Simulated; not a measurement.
Species: neutral mendelevium. Configuration: [Rn] 5f13 7s2 (the NIST ground configuration). All-electron calculation, Dirac Kohn-Sham, Slater X-alpha with alpha = 0.764, spin-unpolarised, spherical densities, point nucleus; open shells fill j = l - 1/2 first. Program: a radial shooting solver on a logarithmic mesh with Libxc functionals.

Normalised radial functions P(r) = r R(r) (large component), r in bohr:

```
   r/bohr * 6p3/2, o 7s1/2 (the largest magnitude, 0.897, reaches the edge; | marks zero, & curves that meet)
0.0009413                             *o
 0.001296                             *o
   0.0018                             *o
 0.002478                             *o
 0.003413                             *o
   0.0047                             |&
 0.006472                             |&
 0.008913                             |o*
  0.01237                             o  *
  0.01704                            o|   *
  0.02347                           o |    *
  0.03232                           o |    *
   0.0445                            o|  *
  0.06129                           * |o
  0.08508                       *     | o
   0.1172                       *     | o
   0.1613                           o |*
   0.2222                         o   |        *
    0.306                             o    *
   0.4214                    *        |    o
   0.5803                *            | o
   0.8056                       o     |  *
    1.109                      o      |                     *
    1.528                             |o                         *
    2.104                             |           o      *
    2.897                             |        *       o
     3.99                             | *            o
    5.539                             *        o
    7.628                             *   o
     10.5                             *o
```

6p3/2: eigenvalue -22.117 eV, 4 radial nodes at r = 0.0554, 0.154, 0.349, 0.774 bohr, <r> = 1.67 bohr, 90 % of the charge inside 2.44 bohr. 7s1/2: eigenvalue -3.923 eV, 6 radial nodes at r = 0.0128, 0.0541, 0.140, 0.303, 0.633, 1.47 bohr, <r> = 3.75 bohr, 90 % of the charge inside 5.60 bohr.

The calculation behind this took 0.23 s on one thread (processor not recorded).
